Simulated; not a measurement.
Results of a calculation; reference values are marked as such.
Exchange energies: the exact (Fock) value of the Kohn-Sham orbitals and density-functional approximations, as 100 (|E| - |E exact|)/|E exact|, negative where the magnitude is too small. Species: Rf4+ [Rn] 5f14; Co4+ [Ar] 3d5; Au+ [Xe] 4f14 5d10; Rh4+ [Kr] 4d5; Eu [Xe] 4f7 6s2. Level of theory: non-relativistic Kohn-Sham, LDA (Slater exchange, Perdew-Wang correlation), spin-polarised, spherical densities, point nucleus (a radial shooting solver on a logarithmic mesh with Libxc functionals). Every spin shell is full or empty, so the densities are truly spherical. Functionals are evaluated on that one density, not self-consistently.

functional           Rf4+      Co4+       Au+      Rh4+        Eu
exact (hartree)  -527.015  -56.5562  -337.868  -132.536  -230.211
LDA                 -3.35     -6.48     -3.79     -5.14     -4.19
PBEsol              -1.59     -2.91     -1.77     -2.40     -1.88
RPBE                -0.22     -0.11     -0.19     -0.25     -0.08
PW91                +0.05     -0.05     +0.08     -0.05     +0.18
PW86                -0.46     +0.19     -0.35     -0.17     -0.13
WC                  -0.54     -1.22     -0.59     -0.95     -0.58
AM05                -3.20     -5.81     -3.59     -4.75     -3.93
SOGGA               -1.60     -2.94     -1.78     -2.42     -1.89
EV93                -0.55     +0.42     -0.48     -0.24     -0.27
APBE                +0.21     +0.46     +0.28     +0.29     +0.44
TPSS                -0.47     +0.03     -0.39     -0.27     -0.22
SCAN                0.00     +0.26     +0.08     +0.18     +0.22
Tao-Mo              -0.81     -0.49     -0.80     -0.81     -0.69

Run times: 5 timed runs behind this took 0.23 to 0.49 s of wall time each (median 0.37 s), on one thread (processor not recorded).
